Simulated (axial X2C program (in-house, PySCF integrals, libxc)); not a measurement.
**Curves of FmCN⁺ from open-shell CI on f12 s0**

Computed with an axial X2C code built on PySCF integrals: two-component X2C with atomic mean-field Coulomb and Gaunt terms, basis Fm dyall-v3z, C dyall-v3z, N dyall-v3z (cores contracted in-house). Orbitals come from Hartree–Fock averaged over the configuration Fm f12 s0; CI then distributes these electrons over the f, s shells of Fm.

Scan along the Fm–C bond with CN moving as one mass, its bond held at 1.160 Å; masses Fm 257.095 u, C 12.000 u, N 14.003 u. Energies in cm⁻¹ from the lowest point; levels are followed by energy order within each Ω. Lowest level at 2.366 Å: 100% f12.

```csv
R (Å),(1)Ω=0,(1)Ω=1,(1)Ω=2,(1)Ω=3,(1)Ω=4,(1)Ω=5,(1)Ω=6
2.200,1528,1541,1614,1832,2257,2822,3254
2.283,352,373,466,701,1130,1700,2193
2.366,0,27,133,376,800,1363,1890
2.461,362,393,507,752,1163,1709,2252
2.555,1313,1346,1464,1705,2098,2620,3163
2.662,2898,2933,3051,3283,3654,4144,4674
2.792,5294,5329,5444,5663,6003,6454,6956
```

Problem. Fit the curves (1)Ω=0, (1)Ω=1, (1)Ω=2, (1)Ω=3, (1)Ω=4, (1)Ω=5, (1)Ω=6 near their minima.

Solution. From the open-shell CI curves, Te from the lowest:

```csv
level,Te (cm⁻¹),Re (Å),ωe (cm⁻¹)
(1)Ω=0,0,2.367,360.0
(1)Ω=1,27,2.366,359.8
(1)Ω=2,133,2.365,359.2
(1)Ω=3,375,2.364,357.7
(1)Ω=4,800,2.366,355.3
(1)Ω=5,1363,2.367,352.0
(1)Ω=6,1890,2.364,348.2
```

Without dynamic correlation distances can be off by several hundredths of an Å (long for ionic bonds, short for multiple bonds) and the wavenumbers are rough.

The 7 lowest curves are shown; the next is (2)Ω=4, from 4706 cm⁻¹.

There is no dynamic correlation: spin–orbit spacings and, for f shells, spacings inside one term are the most reliable numbers, splittings between terms come out too wide, and energies between configurations are not reliable, so the lowest level need not be the ground state of the molecule. At most 4 roots were kept for each Ω > 0 (twice that for Ω = 0) within 2.2 eV of the lowest, so higher up levels can be missing between those listed; levels with Ω > 0 are doubly degenerate and listed once, Ω = 0 levels singly. States that fill the shells left empty in the average are placed too high. The molecule was held linear; bending was not examined.

Time and hardware: 9 timed runs behind this (inputs of 3 atoms) needed 4.7 to 99 s of wall time each (median 6.5 s), on one thread of Intel Xeon Platinum 8259CL (Skylake/Cascade Lake). The hosts were shared with other jobs.
